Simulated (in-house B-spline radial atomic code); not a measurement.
Ionising the radium ion Ra⁵⁺ with different functionals

Computed with an all-electron radial atomic-structure program (B-spline basis): scalar-relativistic (spin-free X2C) Hamiltonian, Fermi nucleus of rms radius 5.7211 fm, spin-polarised at highest spin, spherical fractional occupations for the functionals, and exact exchange of hybrids averaged over the configuration. The ionisation energy is the difference of two self-consistent energies, [Xe] 4f14 5d10 6s2 6p3 → [Xe] 4f14 5d10 6s2 6p2, without Breit or QED terms; ε is the level of the shell that loses the electron (its least bound occupied spin orbital). There is no spin-orbit coupling in this Hamiltonian.

```json
{"method": "PBE0", "rung": "global hybrid", "ΔSCF (eV)": "68.54", "-ε(6p) (eV)": "64.33"}
{"method": "B3LYP", "rung": "global hybrid", "ΔSCF (eV)": "68.42", "-ε(6p) (eV)": "63.85"}
{"method": "TPSSh", "rung": "global hybrid", "ΔSCF (eV)": "68.45", "-ε(6p) (eV)": "63.38"}
{"method": "BHandHLYP", "rung": "global hybrid", "ΔSCF (eV)": "68.42", "-ε(6p) (eV)": "65.66"}
{"method": "r2SCAN0", "rung": "global hybrid", "ΔSCF (eV)": "?", "-ε(6p) (eV)": "?"}
{"method": "B97-1", "rung": "global hybrid", "ΔSCF (eV)": "68.33", "-ε(6p) (eV)": "63.89"}
{"method": "HSE06", "rung": "range-separated hybrid", "ΔSCF (eV)": "68.45", "-ε(6p) (eV)": "63.83"}
{"method": "wB97X", "rung": "range-separated hybrid", "ΔSCF (eV)": "68.06", "-ε(6p) (eV)": "66.50"}
{"method": "CAM-B3LYP", "rung": "range-separated hybrid", "ΔSCF (eV)": "?", "-ε(6p) (eV)": "?"}
{"method": "LC-wPBE", "rung": "range-separated hybrid", "ΔSCF (eV)": "68.49", "-ε(6p) (eV)": "67.25"}
```

(1) What does r2SCAN0 give?

(2) What does CAM-B3LYP give?

(3) Among the functionals, which spreads more, the ΔSCF values or the orbital energies?

(4) How do they compare with the NIST value?

Answers

(1) ΔSCF 68.91 eV, and -ε(6p) = 64.75 eV.

(2) ΔSCF 68.42 eV, and -ε(6p) = 65.62 eV.

(3) The orbital energies: ΔSCF values span about 0.85 eV and the orbital energies 3.87 eV; here energy differences depend much less on the functional than eigenvalues do.

(4) NIST lists 64 eV ± 2 (tabulated theory, ground level to ground level). Errors run from +4.06 to +4.91 eV. The correlated functionals all miss on the same side by more than they spread, so the cause is common to them (spin-orbit coupling, Breit-QED terms, multiplet and fine-structure energies, or a listed next ion that isn't the cheapest removal here) and closeness doesn't rank the functionals.

Time and hardware: 10 timed runs behind this took 1.1 to 7 s of wall time each (median 1.5 s), on one thread (processor not recorded).
